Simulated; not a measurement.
A set of 12 reactions (ligand exchange), with CCSD(T)/CBS values in kJ/mol:

```
                                                                   reaction      ΔE
                                `[NH2][Cd][Br]` + H–F → `[F][Cd][Br]` + NH₃   -39.9
                         `N[SiH]1[SiH2]S1` + HCl → `Cl[SiH]1[SiH2]S1` + NH₃   -40.0
                                 `C=C[SiH2]CN` + HCl → `NC[SiH2]Cl` + `C=C`  -105.8
                        `FB(F)C1CO1` + `CC(=O)O` → `CC(=O)OB(F)F` + `C1CO1`   -79.1
                `B[SiH2][SbH][CH3]` + `OCCO` → `BOCCO` + `[CH3][SbH][SiH3]`  -115.4
   `NC(F)(F)N[SiH3]` + `C[O][AlH][SH]` → `C[O][AlH][S][SiH3]` + `NC(N)(F)F`   -16.2
                    `C#CN(C)[SiH2]F` + `OC(O)F` → `OC(F)O[SiH2]F` + `C#CNC`   -37.3
`C[O][Sn]([F])([F])[c]1ccccc1` + H–F → `C[O][Sn]([F])([F])[F]` + `c1ccccc1`   -27.9
                               `C[Si](O)(O)F` + HCl → `C[Si](O)(F)Cl` + H₂O     5.7
           `[SiH3][O][Mg][SH]` + `CB(C)N` → `CB(C)N[SiH3]` + `[OH][Mg][SH]`    83.3
                  `O[SiH2]/C=C/[SiH3]` + `NBO` → `OBN[SiH2]O` + `C=C[SiH3]`   -52.9
                `C=CCS[SiH3]` + `OC(O)=[Se]` → `OC(=[Se])O[SiH3]` + `C=CCS`   -23.4
```

Computed with an electronic-structure code on PBE0-D4/def2-TZVP structures; ΔE is electronic, products minus reactants. CBS: MP2 limit from def2 TZ/QZ plus the TZ coupled-cluster correction, frozen cores. This one scheme is used for every species. DFT in def2-TZVPP. B3LYP here is the variant with VWN-RPA as its local correlation; programs differ in this. def2 core potentials past Kr. For Br, Cd, Mg, Sb, Se, Sn outer-core shells are correlated without core-valence functions, which leaves a few kJ/mol of doubt a bond. Scalar relativity is left out up to krypton. Each species was taken in one conformer, which may not be the lowest. Close contacts that the SMILES don't draw, and that count in the energies: H···B 1.38 Å in `B[SiH2][SbH][CH3]`.

Give the mean, mean absolute and largest difference (level minus CCSD(T)/CBS, kJ/mol) for: PBE-D4, r2SCAN-D4, PBE0-D4, B3LYP-D4, ωB97X-V, ωB97M-V, B2PLYP, PBE0, B3LYP, SCS-MP2/def2-TZVPP, CCSD/def2-TZVPP, CCSD(T)/def2-TZVPP, HF/def2-QZVPP, CCSD/CBS(def2). (Best estimate.)

The calculation gave: 
```json
{"level": "PBE-D4", "mean": "4.0", "mean absolute": "8.7", "largest": "31.9"}
{"level": "r2SCAN-D4", "mean": "-0.2", "mean absolute": "5.0", "largest": "15.0"}
{"level": "PBE0-D4", "mean": "2.2", "mean absolute": "5.6", "largest": "19.5"}
{"level": "B3LYP-D4", "mean": "-2.0", "mean absolute": "3.5", "largest": "-13.1"}
{"level": "ωB97X-V", "mean": "-2.6", "mean absolute": "4.4", "largest": "-13.0"}
{"level": "ωB97M-V", "mean": "-1.8", "mean absolute": "3.1", "largest": "-8.5"}
{"level": "B2PLYP", "mean": "-2.5", "mean absolute": "4.6", "largest": "-15.6"}
{"level": "PBE0", "mean": "1.0", "mean absolute": "5.3", "largest": "15.9"}
{"level": "B3LYP", "mean": "-4.0", "mean absolute": "7.1", "largest": "-21.8"}
{"level": "SCS-MP2/def2-TZVPP", "mean": "-0.5", "mean absolute": "3.9", "largest": "-17.8"}
{"level": "CCSD/def2-TZVPP", "mean": "-0.6", "mean absolute": "4.1", "largest": "-18.3"}
{"level": "CCSD(T)/def2-TZVPP", "mean": "1.5", "mean absolute": "3.0", "largest": "6.5"}
{"level": "HF/def2-QZVPP", "mean": "-15.8", "mean absolute": "21.4", "largest": "-89.4"}
{"level": "CCSD/CBS(def2)", "mean": "-2.1", "mean absolute": "3.0", "largest": "-12.1"}
```

The largest T1 diagnostic in the set is 0.016, for `OC(=[Se])O[SiH3]` (customary mark 0.02).

CCSD(T)/CBS is a level of theory with its own doubt, and the functionals carry their triple-zeta basis error, so these figures describe this set and don't rank the functionals.

Wall-clock times of runs on species here (2 to 19 atoms): PBE-D4/def2-TZVPP single point (44 runs), 0.2 to 7.5 s each on 2 to 4 threads, plus one NVIDIA H100 GPU for one of the runs; r2SCAN-D4/def2-TZVPP single point (44 runs), 0.45 to 12 s each on 2 to 4 threads, plus one NVIDIA H100 GPU for one of the runs; B97M-V/def2-TZVPP single point (36 runs), 0.45 to 21 s each on 2 to 4 threads, plus one NVIDIA H100 GPU for one of the runs; wB97M-V/def2-TZVPP single point (44 runs), 0.55 to 28 s each on 2 to 4 threads, plus one NVIDIA H100 GPU for one of the runs; PBE0-D4/def2-TZVP relaxation (44 runs), 0.65 to 92 s each on 2 to 4 threads, plus one NVIDIA H100 GPU for 2 of the runs; PBE0-D4/def2-TZVP vibrational analysis (34 runs), 0.8 s to 6.5 min each on 2 to 4 threads, plus one NVIDIA H100 GPU for one of the runs. They ran on various AMD EPYC, Arm Neoverse and Intel Xeon processors (where recorded). Some hosts and some GPUs were shared, so the times are rough. The program was a development build.
